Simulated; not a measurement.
Numerical settings for neutral mendelevium, [Rn] 5f13 7s2. Calculated with a radial shooting solver on a logarithmic mesh with Libxc functionals: scalar-relativistic Kohn-Sham, PBEsol, spin-polarised, spherical densities, finite nucleus; open shells are filled with parallel spins first (spin-orbit coupling, left out, can overturn this in heavy ions); Fermi nuclear charge, rms radius 5.89 fm (estimated from 0.836 A^(1/3) + 0.57 fm). The defaults (mesh step 0.008 in ln r, mesh end at 40 bohr or more with all orbitals vanishing there, Anderson mixing 0.5 over 9 steps, residual threshold near 1e-9 with the energy settled to 1e-9 hartree or 1e-11 of itself, here a cap of 90 iterations) give E = -35600.232 hartree and 7s at -4.085 eV in 16 iterations. Run on one thread of a shared host, so times are rough (Intel(R) Xeon(R) Platinum 8488C): 0.72 s of CPU time, 0.72 s wall, 16 iterations on 2440 mesh points. Changes against that run (0 stands for a change within the tolerance of the run):

mesh step in ln r 0.05: iterations 16; converged yes; E (mhartree) +0.716; e(7s) (meV) +0.00327; CPU (s) 0.16
mesh step in ln r 0.08: iterations 3; converged no; E (mhartree) diverged; CPU (s) 0.07
mesh step in ln r 0.005: iterations 16; converged yes; E (mhartree) 0; e(7s) (meV) 0; CPU (s) 1.1
mesh end (bohr) 1: iterations 14; converged level above zero; E (mhartree) +4.8e+05; e(7s) (meV) +1.84e+06; CPU (s) 0.48
mesh end (bohr) 20: iterations 16; converged yes; E (mhartree) 0; e(7s) (meV) +0.00554; CPU (s) 0.66
residual threshold 1e-13: iterations 24; converged yes; E (mhartree) 0; e(7s) (meV) 0; CPU (s) 0.81
residual threshold 0.001: iterations 11; converged yes; E (mhartree) 0; e(7s) (meV) -0.282; CPU (s) 0.56
mixing 0.01: iterations 90; converged no; E (mhartree) 0; e(7s) (meV) 0; CPU (s) 3.6
linear mixing, mixing 0.05: iterations 90; converged no; E (mhartree) -31.1; e(7s) (meV) -14.5; CPU (s) 2.8
linear mixing, mixing 0.5: iterations 53; converged yes; E (mhartree) 0; e(7s) (meV) 0; CPU (s) 1.5
mixing history 2: iterations 30; converged yes; E (mhartree) 0; e(7s) (meV) 0; CPU (s) 0.89
iteration cap 5: iterations 5; converged no; E (mhartree) +14.8; e(7s) (meV) -130; CPU (s) 0.21

Settled on a wrong energy, with an occupied level pushed above zero by the early mesh end: mesh end (bohr) 1 (+480 hartree). Apart from these: no run marked as converged misses the energy by more than 1 mhartree. A mesh that ends early acts as a hard wall.
